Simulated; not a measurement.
Results at the PBE0-D4/def2-TZVP geometry: LUMO energy (PBE0/def2-TZVPP) 0.30 eV; HOMO–LUMO gap (B3LYP/def2-TZVPP) 8.09 eV; HOMO energy (PBE0/def2-TZVPP) -8.36 eV.

Each molecule was computed in one conformer, which needn't be the lowest.

Problem. Which molecule gave them?
A. `C[SiH](F)[SiH2]F`
B. `CO[SiH](O)[SiH](O)O`
C. `O[SiH2]C[Si](O)(O)O`
D. `[NH2][GeH2][NH][SiH](N)F`

Solution. C. The others give `CO[SiH](O)[SiH](O)O`: -0.11, 6.66, -7.18; `[NH2][GeH2][NH][SiH](N)F`: 0.51, 7.29, -7.34; `C[SiH](F)[SiH2]F`: -0.97, 6.77, -8.11.

B3LYP here is the variant with VWN-RPA as its local correlation; programs differ in this.

Wall-clock time of a run on species here: PBE0-D4/def2-TZVP vibrational analysis, 2.2 min. It ran on 4 threads of Arm Neoverse V1. Shared host; development build.
